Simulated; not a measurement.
Input (CCSD(T)/STO-3G):

Input:
```yaml
crystal:
  periodic: [false, false, false]
  atoms:
    - {symbol: C, position_ang: [0.16178819, -1.87525880, -0.05852127]}
    - {symbol: C, position_ang: [-0.21534942, -0.41806819, 0.06031113]}
    - {symbol: O, position_ang: [0.91652720, 0.35908963, 0.49211768]}
    - {symbol: C, position_ang: [1.09603052, 0.45913576, 1.82892132]}
    - {symbol: O, position_ang: [-0.61171915, 0.04502995, -1.18134996]}
    - {symbol: C, position_ang: [-1.13382350, 1.36658107, -1.17340311]}
    - {symbol: H, position_ang: [0.52676811, -2.24298699, 0.90010943]}
    - {symbol: H, position_ang: [-0.70484544, -2.46202726, -0.36265254]}
    - {symbol: H, position_ang: [0.94745962, -1.98451222, -0.80579130]}
    - {symbol: H, position_ang: [-1.01406457, -0.26238026, 0.80353237]}
    - {symbol: H, position_ang: [0.23162271, 0.35739404, 2.47616562]}
    - {symbol: H, position_ang: [1.94847681, 1.05541843, 2.11439816]}
    - {symbol: H, position_ang: [-1.97892539, 1.44697164, -0.47949958]}
    - {symbol: H, position_ang: [-1.47847164, 1.57248715, -2.18434533]}
    - {symbol: H, position_ang: [-0.36835912, 2.09233991, -0.89190716]}
basis:
  gaussian:
    orbitals: STO-3G
magnetization: {spin_polarized: true, initial_magnetization: 1}
correlation: {method: ccsd_t, electrons: outside_noble_gas}
```

Output:

```
Functional definition: HF
integrals: 0.02 GiB planned
560 factors; integrals over basis functions are off by at most 4.9e-5 eV
0.10 GiB of device memory are held for the factors and their scratch space
mean field: 0.14 GiB planned
mean field evaluation 1: about -8228.1524 eV, gradient 2.0e1 eV
mean field evaluation 2: about -8228.5693 eV, gradient 2.0e1 eV
mean field evaluation 4: about -8231.3050 eV, gradient 1.7e0 eV
mean field evaluation 8: about -8231.3604 eV, gradient 2.7e-3 eV
mean field -8231.36036370 eV, -302.4969139495 hartree, gradient 1.2e-6 eV, S^2 0.759356; 0 other end points of the search recorded, 0 dependent functions left out
6 core orbitals not correlated
reference -8231.36036370 eV, -302.4969139495 hartree; 19, 18 occupied and 14, 15 virtual orbitals, 560 factors
second order -7.13641855 eV of doubles, -0.00000000 eV of singles
coupled cluster: 0.17 GiB planned
cycle   1  -8.59363844 eV  change    -1.5e0 eV  update   9.8e-2
cycle   2  -9.28599071 eV  change   -6.9e-1 eV  update   3.8e-2
cycle   3  -9.38575489 eV  change   -1.0e-1 eV  update   1.3e-2
cycle   4  -9.39066235 eV  change   -4.9e-3 eV  update   5.8e-3
cycle   5  -9.38819995 eV  change    2.5e-3 eV  update   1.9e-3
cycle   6  -9.38771299 eV  change    4.9e-4 eV  update   6.6e-4
cycle   7  -9.38726576 eV  change    4.5e-4 eV  update   2.5e-4
cycle   8  -9.38725984 eV  change    5.9e-6 eV  update   8.5e-5
cycle   9  -9.38730402 eV  change   -4.4e-5 eV  update   3.9e-5
perturbative correction -0.12475177 eV, -0.0045845430 hartree
Total energy: -8240.87241949 eV, -302.8464755524 hartree
```

It need not be the lowest isomer of its formula.
